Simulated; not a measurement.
Ba, 56 electrons, occupied as [Xe] 6s2.

All-electron calculation, Dirac Kohn-Sham, BLYP, spin-unpolarised, spherical densities, point nucleus. Program: a radial shooting solver on a logarithmic mesh with Libxc functionals.

Energy parts (eV):
| part | energy |
|---|---|
| total | -221501.94 |
| kinetic | 236482.62 |
| electron-nucleus | -538692.14 |
| Hartree | 86120.63 |
| exchange-correlation | -5413.05 |

Orbitals (lengths in bohr, moments of r in powers of bohr; r(max) is where P^2 peaks):
\begin{tabular}{lrrr}
orbital & occ. & eigenvalue (eV) & r(max) \\ \hline
1s1/2 & 2 & -37234.72 & 0.01642 \\
2s1/2 & 2 & -5882.813 & 0.09302 \\
2p1/2 & 2 & -5541.654 & 0.07106 \\
2p3/2 & 4 & -5159.744 & 0.07613 \\
3s1/2 & 2 & -1241.313 & 0.2665 \\
3p1/2 & 2 & -1098.142 & 0.2531 \\
3p3/2 & 4 & -1024.342 & 0.2642 \\
3d3/2 & 4 & -773.0947 & 0.2132 \\
3d5/2 & 6 & -757.3605 & 0.2164 \\
4s1/2 & 2 & -243.1735 & 0.6252 \\
4p1/2 & 2 & -191.1492 & 0.6372 \\
4p3/2 & 4 & -175.7364 & 0.6614 \\
4d3/2 & 4 & -90.7925 & 0.6907 \\
4d5/2 & 6 & -88.1750 & 0.6988 \\
5s1/2 & 2 & -33.3751 & 1.470 \\
5p1/2 & 2 & -19.8919 & 1.623 \\
5p3/2 & 4 & -17.8089 & 1.693 \\
5d3/2 & 0 & -1.9116 & 2.494 \\
5d5/2 & 0 & -1.7908 & 2.545 \\
6s1/2 & 2 & -3.0701 & 4.071 \\
6p1/2 & 0 & -1.1651 & 5.306 \\
6p3/2 & 0 & -1.0330 & 5.569 \\
\end{tabular}

The highest occupied level is 6s1/2 at -3.070 eV. For comparison, the ionisation energy in NIST's Atomic Spectra Database is 5.212 eV (measured). In exact Kohn-Sham theory the highest level is minus the ionisation energy, but local and semilocal functionals leave it too shallow, through self-interaction and a potential that decays too fast; potentials with the right tail come closer.

Cost: the calculation behind this took 0.18 s (wall time) on one thread (processor not recorded).
